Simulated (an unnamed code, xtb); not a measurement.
# C2H9N3OSi: 5 structures ranked

5 gas-phase structures of C2H9N3OSi, from a drawn sample of its isomers (lower ones may exist). Each was relaxed with GFN2-xTB; where two conformers were screened, the lower at r2SCAN-D4/def2-SVP is listed:

A. `CN[Si@H](N)NC=O`, a singlet
B. `C=CO[Si](N)(N)N`, a singlet
C. `C=N[Si](N)(N)OC`, a singlet
D. `C=N[Si@](N)(O)NC`, a singlet
E. `CC(=O)N[SiH](N)N`, a singlet

Q: Estimate their order in r2SCAN-D4/def2-SVP energy at these geometries, lowest first.

A: Calculated order at r2SCAN-D4/def2-SVP: E (0.0), B (2.9), D (14.3), A (14.4), C (17.0) kcal/mol. Less than 1 kcal/mol parts D and A, so the order within that pair means little. CCSD(T)/def2-SVP + ΔMP2/def2-TZVPP after further relaxation puts B lowest instead.

Energies above the lowest of each column, in kcal/mol; the last columns are at PBE-D3(BJ)/def2-SVP geometries (a dash: not run or not comparable):

```csv
structure,GFN2-xTB,HF/STO-3G,r2SCAN-D4/def2-SVP,PBE-D3(BJ)/def2-SVP,CCSD(T)/def2-SVP + ΔMP2/def2-TZVPP
E,0.0,0.0,0.0,0.0,6.8
B,12.7,8.2,2.9,5.3,0.0
D,14.4,13.6,14.3,14.7,–
A,8.3,9.7,14.4,11.7,21.9
C,19.5,10.7,17.0,18.7,–
```

CCSD(T)/def2-SVP + ΔMP2/def2-TZVPP puts B lowest of those it was run on; GFN2-xTB picks E, HF/STO-3G picks E, r2SCAN-D4/def2-SVP picks E, PBE-D3(BJ)/def2-SVP picks E. CCSD(T)/def2-SVP + ΔMP2/def2-TZVPP orders those it was run on as B (0.0), E (6.8), A (21.9) kcal/mol. Flexible structures stand in one conformer each, not always the lowest. Frequencies (GFN2-xTB) were run for A, B, E alone. The ΔMP2 step shifts differences by up to 11.2 kcal/mol, which makes them less sure. ΔMP2 is the change of the MP2 energy from the smaller to the larger basis.

Over these structures GFN2-xTB departs from r2SCAN-D4/def2-SVP by 3.9 kcal/mol on average once a common shift is removed. The r2SCAN-D4/def2-SVP energy: about 2.1 s on a shared host (unnamed code).

Hardware for the timed runs behind this: 4 threads of Arm Neoverse V1. The machines were shared, and the unnamed code was a development build.
